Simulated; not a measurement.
Spin states of [AlH2]+ ([AlH2+]). Each multiplicity (1, 3) was relaxed separately from this start (or a copy with other small noise):

```xyz
3

Al     0.0047    -0.0086    -0.0069
H      0.2413    -1.5182     0.0890
H     -0.2460     1.5268    -0.0821
```

Charge 1. Energies are electronic, without zero-point terms. Only these multiplicities were tried. The multiplicity alone is fixed; the spatial state is the one that the search reached.

### Question
What spin state does B3LYP (VWN5)/def2-TZVP (unrestricted) prefer here?

### Answer
Singlet < triplet. The singlet lies lowest; the triplet follows 66.0 kcal/mol above it.

```json
[
 {"state": "singlet", "ΔE (kcal/mol)": "0.0", "<S²>": "0.00", "point group": "D∞h", "bonding": "same bonds, linear", "Hessian": "minimum"},
 {"state": "triplet", "ΔE (kcal/mol)": "66.0", "<S²>": "2.01", "point group": "C2v", "bonding": "same bonds, bent, 65°, with the ligands H···H only 1.87 Å apart", "Hessian": "minimum"}
]
```

- singlet: distances Al1–H2 1.550 Å, Al1–H3 1.550 Å; angles at Al1 180°.
- triplet: distances Al1–H2 1.731 Å, Al1–H3 1.732 Å; angles at Al1 65°.
